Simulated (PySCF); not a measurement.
# Removing the step error of a finite difference

System: CH₆BeOSi (SMILES [CH3][Be][O][SiH3]), singlet, at a GFN2-xTB geometry (such geometries of metal compounds can be far from the true shape). Level: PySCF with B3LYP/6-31G, polarisability. Sums are taken with unrounded values, so a last digit can differ.

Second differences of the energy in a field along z gave a polarisability along z of 47.369 bohr³ at step 0.005 and 49.335 bohr³ at step 0.05 (atomic units).

### Question
Extrapolate to zero step.

### Answer
The leading error of a symmetric difference goes as h², so A(h) = A0 + c h². Then c = (49.335 - (47.369))/(0.05² - 0.005²) = 794 (atomic units) and A0 = 47.369 - c × 0.005² = 47.350 bohr³. The analytic value from the same program and level is 47.356 bohr³: the smaller step missed it by 0.013, the extrapolation by -0.006.
